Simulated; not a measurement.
Rf3+, 101 electrons, occupied as [Rn] 5f14 7s1. All-electron calculation, scalar-relativistic Kohn-Sham, r2SCAN, spin-polarised, spherical densities, finite nucleus; open shells are filled with parallel spins first (spin-orbit coupling, left out, can overturn this in heavy ions); meta-GGA in the generalised Kohn-Sham scheme; Fermi nuclear charge, rms radius 5.95 fm (estimated from 0.836 A^(1/3) + 0.57 fm). Program: a radial shooting solver on a logarithmic mesh with Libxc functionals.

Radial electron density D(r) = 4 pi r^2 rho(r):

```
   r/bohr * D(r) (the largest magnitude, 211, reaches the edge; | marks zero)
 0.001959 |                     *
 0.002281 |                        *
 0.002677 |                            *
 0.003116 |                               *
 0.003628 |                                  *
 0.004257 |                                     *
 0.004956 |                                       *
 0.005816 |                                        *
  0.00677 |                                        *
 0.007882 |                                       *
 0.009249 |                                      *
  0.01077 |                                    *
  0.01264 |                                   *
  0.01471 |                                  *
  0.01713 |                                    *
   0.0201 |                                       *
   0.0234 |                                             *
  0.02746 |                                                  *
  0.03196 |                                                      *
  0.03751 |                                                      *
  0.04367 |                                                   *
  0.05083 |                                              *
  0.05965 |                                           *
  0.06945 |                                            *
   0.0815 |                                                 *
  0.09487 |                                                     *
   0.1104 |                                                    *
   0.1296 |                                             *
   0.1509 |                                     *
   0.1771 |                                   *
   0.2061 |                                      *
   0.2419 |                                        *
   0.2816 |                                    *
   0.3278 |                           *
   0.3847 |                  *
   0.4479 |              *
   0.5256 |              *
   0.6119 |              *
   0.7123 |            *
   0.8359 |         *
   0.9732 |      *
    1.142 |    *
    1.329 |   *
    1.548 | *
    1.816 |*
    2.114 |*
    2.481 *
    2.889 *
     3.39 *
    3.946 *
    4.594 *
    5.391 *
    6.276 *
    7.365 *
```

D(r) has 5 maxima, at r = 0.00650, 0.0352, 0.100, 0.240, 0.556 bohr, and minima at 0.0140, 0.0621, 0.173, 0.474 bohr, inside which lie 1.80, 10.63, 30.22, 62.99 electrons.

The run behind this needed 0.42 s on one thread (processor not recorded).
